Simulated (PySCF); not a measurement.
Here is a job for PySCF.
```python
from pyscf import gto, scf

mol = gto.M(
    atom='''
B    -0.104500    0.529800    0.669800
F     1.153000    0.886400    1.006100
F    -0.732100   -0.228200    1.593500
F    -0.854300    1.538300    0.177300
N     0.105400   -0.534300   -0.675500
H    -0.511300   -0.228500   -1.423200
H    -0.133000   -1.476200   -0.377300
H     1.076800   -0.487300   -0.970700
''',
    basis='def2-svp',
    charge=0,
    spin=2,
    verbose=5,
)

mf = scf.UHF(mol)
mf.kernel()
```

Question: What <S^2> does PySCF with HF/def2-SVP give?

Answer: 2.010

Question: Estimate the Mulliken (on the basis functions themselves) charges in atom order that HF/def2-SVP returns for this input.

Answer: B1 0.62, F2 -0.24, F3 -0.24, F4 -0.24, N5 0.49, H6 -0.13, H7 -0.13, H8 -0.13

These values belong to the state on which the SCF converged, which isn't shown to be the lowest.
